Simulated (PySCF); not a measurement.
Lowest triplet excitation (TDA) (eV) of eight silicon and germanium compounds: TDA-PBE beside TDA-PBE0, computed with PySCF for isolated molecules in the bases named; differences from unrounded values. The eight are the first of their class met in an unordered collection, after screening for sound electronic states; none was chosen by its value. Each molecule has one DFT geometry for both levels.

```
molecule                                             basis  TDA-PBE0
-----------------------------------------------  ---------  --------
C2H9FOSi2, SMILES OC[Si@H](F)C[SiH3]             def2-SVPD      5.93
C2H9ClOSi2, SMILES [Si@H]([C@@H](O)[SiH3])(C)Cl  def2-SVPD      6.01
CH4BrClOSi, SMILES C[Si](O)(Cl)Br                def2-SVPD      6.41
FGeH5SSi, SMILES F[SiH2][S][GeH3]                def2-SVPD      5.29
C3H9ClOSi, SMILES OCCC[SiH2]Cl                   def2-SVPD      6.67
H9NSi3, SMILES [SiH3]N[SiH2][SiH3]               def2-SVPD      5.40
Si(F)3(SeH) (F₃HSeSi), SMILES F[Si]([SeH])(F)F   def2-SVPD      5.16
C3H6OSi, SMILES O=C1CC[SiH2]1                    def2-SVPD      2.49
```

Estimate the TDA-PBE values and say how TDA-PBE differs from TDA-PBE0 over the set. (An estimate is asked for; the answer gives what the named calculation found.)


| molecule | TDA-PBE | difference |
|---|---|---|
| C2H9FOSi2, SMILES OC[Si@H](F)C[SiH3] | 5.08 | -0.85 |
| C2H9ClOSi2, SMILES [Si@H]([C@@H](O)[SiH3])(C)Cl | 5.37 | -0.64 |
| CH4BrClOSi, SMILES C[Si](O)(Cl)Br | 5.89 | -0.52 |
| FGeH5SSi, SMILES F[SiH2][S][GeH3] | 4.84 | -0.45 |
| C3H9ClOSi, SMILES OCCC[SiH2]Cl | 5.72 | -0.95 |
| H9NSi3, SMILES [SiH3]N[SiH2][SiH3] | 4.80 | -0.60 |
| Si(F)3(SeH) (F₃HSeSi), SMILES F[Si]([SeH])(F)F | 4.99 | -0.17 |
| C3H6OSi, SMILES O=C1CC[SiH2]1 | 2.40 | -0.09 |
TDA-PBE lies below TDA-PBE0 in 8 and above it in 0 of the eight; the mean signed difference is -0.53 and the largest -0.95 eV.
